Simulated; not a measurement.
The same β-hydride elimination along the group F, Cl, Br.

Gas-phase electronic energies from the program, PBE0-D4/def2-TZVP geometries. CBS: MP2 limit from def2 TZ/QZ plus the TZ coupled-cluster correction, frozen cores. This one scheme is used for every species. Functionals use def2-TZVPP. For Br outer-core shells are correlated without core-valence functions, which leaves a few kJ/mol of doubt a bond. Scalar relativity is left out up to krypton. Each species was taken in one conformer, which may not be the lowest.

```csv
reaction,r2SCAN-D4 (kJ/mol),CCSD(T)/def2-SVP (kJ/mol),CCSD(T)/CBS(def2) (kJ/mol)
`CO[Si]F` → `F[SiH]` + `C=O`,302,256,290
`CO[Si]Cl` → `[SiH]Cl` + `C=O`,288,242,277
`CO[Si]Br` → `[SiH]Br` + `C=O`,285,239,274
```

Largest T1 diagnostic: 0.015, for `C=O`.

Wall-clock times of runs on species here: PBE0-D4/def2-TZVP vibrational analysis (7 runs), 3.7 s to 2.3 min each. They ran on 2 threads (processor not recorded). Development build of the program.
